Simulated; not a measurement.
Nd54+, configuration [He] 2s2 2p2 (the NIST ground configuration). All-electron calculation, scalar-relativistic Kohn-Sham, revPBE, spin-polarised, spherical densities, point nucleus; open shells are filled with parallel spins first (spin-orbit coupling, left out, can overturn this in heavy ions). Program: a radial shooting solver on a logarithmic mesh with Libxc functionals.

Local quantities along the radius. ELF = 1/(1 + alpha^2) is the electron localisation function; alpha = (tau - tau_W)/tau_unif compares the Pauli kinetic energy density with that of the uniform gas (summed over spins); 4 pi r^2 rho is in e/bohr; -r V(r) is the screened charge that the Kohn-Sham potential of spin up presents (atomic units). tau is taken from the large components.

r (bohr)    ELF     alpha  4 pi r^2 rho  -r V(r)
0.001585  1.000  0.007586         6.678    59.83
0.001773  1.000  0.007770         7.984    59.80
0.001967  1.000  0.007984         9.401    59.78
0.0022    1.000  0.008268         11.18    59.74
0.002442  1.000  0.008591         13.09    59.71
0.002731  1.000  0.009013         15.46    59.67
0.00303   1.000  0.009489         17.97    59.62
0.003362  1.000   0.01006         20.81    59.58
0.003761  1.000   0.01081         24.25    59.52
0.004173  1.000   0.01166         27.81    59.46
0.004668  1.000   0.01279         32.03    59.40
0.005179  1.000   0.01408         36.29    59.33
0.005747  1.000   0.01568         40.84    59.25
0.006428  1.000   0.01785         45.98    59.16
0.007132  1.000   0.02043         50.88    59.07
0.007978  0.999   0.02403         56.16    58.96
0.008852  0.999   0.02842         60.88    58.86
0.009822  0.999   0.03424         65.23    58.74
0.01099   0.998   0.04279         69.26    58.61
0.01219   0.997   0.05387         72.14    58.48
0.01363   0.995   0.07088         74.07    58.33
0.01513   0.991   0.09392         74.56    58.18
0.01692   0.983    0.1310         73.53    58.01
0.01878   0.967    0.1837         71.10    57.85
0.02083   0.935    0.2640         67.34    57.68
0.0233    0.862    0.3996         62.07    57.49
0.02586   0.739    0.5937         56.48    57.31
0.02892   0.552    0.9016         50.29    57.10
0.03209   0.379     1.279         45.02    56.91
0.03561   0.261     1.681         40.79    56.71
0.03983   0.204     1.975         37.92    56.51
0.0442    0.205     1.967         37.06    56.33
0.04943   0.268     1.653         37.96    56.15
0.05485   0.392     1.246         40.04    55.99
0.06135   0.571    0.8676         42.74    55.82
0.06808   0.718    0.6267         44.72    55.66
0.07554   0.814    0.4777         45.31    55.50
0.08449   0.870    0.3871         43.69    55.33
0.09375   0.894    0.3450         39.91    55.18
0.1049    0.901    0.3309         33.74    55.02
0.1164    0.895    0.3423         26.85    54.88
0.1291    0.875    0.3788         19.78    54.74
0.1444    0.828    0.4557         12.94    54.60
0.1602    0.747    0.5820         7.918    54.51
0.1792    0.596    0.8240         4.159    54.47
0.1989    0.395     1.238         2.032    54.47
0.2207    0.195     2.034        0.8757    54.46
0.2468    0.063     3.871        0.3025    54.39
0.2739    0.016     7.869       0.09599    54.30
0.3063    0.003     19.30       0.02300    54.20
0.3399    0.000     50.86      0.005006    54.13
0.3802    0.000     169.9     0.0007644    54.07
0.4218    0.000     615.0     0.0001046    54.04

On this mesh the ELF has minima near r = 0.040 bohr, which separate the shells, and maxima near 0.10 (0.90).

Cost: the calculation behind this took 0.13 s of wall time on one thread of Arm Neoverse N1. The host was shared with other jobs, which can slow a run.
